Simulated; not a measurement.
Question: These are the eigenvalues of the occupied orbitals of an atom or ion with whole-number occupations (hartree). All-electron calculation, Dirac Kohn-Sham, LB94 model potential, spin-unpolarised, spherical densities, finite nucleus; Fermi nuclear charge, rms radius of each element as measured or else 0.836 A^(1/3) + 0.57 fm. Program: a radial shooting solver on a logarithmic mesh with Libxc functionals.

1s1/2: -4980.253
2s1/2: -954.3343
2p1/2: -924.3300
2p3/2: -729.4311
3s1/2: -246.2469
3p1/2: -232.0737
3p3/2: -186.4687
3d3/2: -163.7783
3d5/2: -154.8742
4s1/2: -65.32677
4p1/2: -58.73862
4p3/2: -46.54070
4d3/2: -35.98634
4d5/2: -33.79309
4f5/2: -19.90701
4f7/2: -19.30252
5s1/2: -15.19109
5p1/2: -12.49358
5p3/2: -9.34104
5d3/2: -5.36948
5d5/2: -4.90493
6s1/2: -2.53179
6p1/2: -1.73233
6p3/2: -1.24115
5f5/2: -0.64417
5f7/2: -0.58342
7s1/2: -0.51099

Which element is it, and in what charge state? The configuration may be excited. Open shells, if any, fill j = l - 1/2 first.

Answer: Z = 98, californium, charge +1: Cf+ in [Rn] 5f10 7s1. The list shows which subshells hold electrons but not how many an open one holds; the 1s level, -4980.3 hartree, gives Z - s = 99.8 by -(Z - s)^2/2, which with screening and relativity narrows Z to a few neighbours, and the depths of the outer levels then fix element, charge and occupations together.

Time and hardware: the calculation behind this took 0.29 s (wall time) on one thread (processor not recorded).
